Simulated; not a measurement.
Results of a calculation; reference values are marked as such.
Species: the uranium ion U2+. Configuration: [Xe] 4f14 5d10 5f4 6s1.75 6p6 6f0.25 (fractional occupations, a model configuration). Level of theory: scalar-relativistic Kohn-Sham, r2SCAN, spin-polarised, spherical densities, finite nucleus; open shells are filled with parallel spins first (spin-orbit coupling, left out, can overturn this in heavy ions); meta-GGA in the generalised Kohn-Sham scheme; Fermi nuclear charge, rms radius 5.8571 fm (a radial shooting solver on a logarithmic mesh with Libxc functionals).

Radial electron density D(r) = 4 pi r^2 rho(r):

| r (bohr) | D(r) (e/bohr) | spin D(r) |
|---|---|---|
| 0.0006451 | 12.23 | 0.000592 |
| 0.0009027 | 19.26 | 0.000922 |
| 0.001273 | 30.00 | 0.00141 |
| 0.001782 | 44.95 | 0.00206 |
| 0.002493 | 64.76 | 0.00284 |
| 0.003489 | 88.44 | 0.00362 |
| 0.004883 | 112.2 | 0.00405 |
| 0.006887 | 129.5 | 0.00360 |
| 0.009638 | 132.0 | 0.00201 |
| 0.01349 | 121.9 | 0.0000781 |
| 0.01887 | 117.7 | 0.000338 |
| 0.02662 | 142.0 | 0.00444 |
| 0.03725 | 176.8 | 0.00579 |
| 0.05213 | 170.3 | -0.00345 |
| 0.07294 | 142.9 | 0.00449 |
| 0.1021 | 165.9 | 0.0979 |
| 0.144 | 156.6 | 0.333 |
| 0.2015 | 106.3 | 0.657 |
| 0.2819 | 124.8 | 0.594 |
| 0.3945 | 87.44 | 0.0586 |
| 0.5565 | 42.57 | 0.434 |
| 0.7787 | 34.43 | 2.10 |
| 1.09 | 17.95 | 3.29 |
| 1.525 | 10.14 | 2.53 |
| 2.134 | 4.622 | 0.997 |
| 3.01 | 0.8830 | 0.222 |
| 4.212 | 0.08856 | 0.0535 |
| 5.894 | 0.04452 | 0.0442 |
| 8.248 | 0.03463 | 0.0346 |
| 11.63 | 0.007343 | 0.00734 |
| 16.28 | 0.0002573 | 0.000257 |

D(r) has 5 maxima, at r = 0.00862, 0.0423, 0.118, 0.293, 6.33 bohr, and minima at 0.0173, 0.0747, 0.208, 5.53 bohr, inside which lie 1.84, 10.83, 30.02, 89.81 electrons.

The calculation behind this took 0.33 s of wall time on one thread (processor not recorded).
